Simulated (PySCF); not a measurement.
Stepwise substitution at one centre (B CH3-SiH3). Gas-phase values, no solvent. Strings in code marks are SMILES.

Computed with TPSSh-D3(BJ)/def2-TZVP // PBE0-D3(BJ)/def2-TZVP run with PySCF. All candidates: neutral, multiplicity 1. Delta-SCF ions had no search for a lower state. Excitations are Tamm–Dancoff values on a coarser integration grid. The basis has no diffuse functions, so Rydberg states are missing or too high.

The vertical ionisation energy (Delta-SCF) is 9.58 eV, the T1 excitation (TDA) is 2.54 eV and the LUMO is -3.54 eV.

Identify which member has these values.
(A) `CB([SiH3])[SiH3]`
(B) `CB(C)[SiH3]`
(C) `[SiH3]B([SiH3])[SiH3]`
(D) `CB(C)C`

C, `[SiH3]B([SiH3])[SiH3]`. The others give `CB([SiH3])[SiH3]`: 9.16 eV, 2.82 eV, -2.68 eV; `CB(C)C`: 10.43 eV, 5.89 eV, -0.59 eV; `CB(C)[SiH3]`: 9.47 eV, 3.82 eV, -1.74 eV
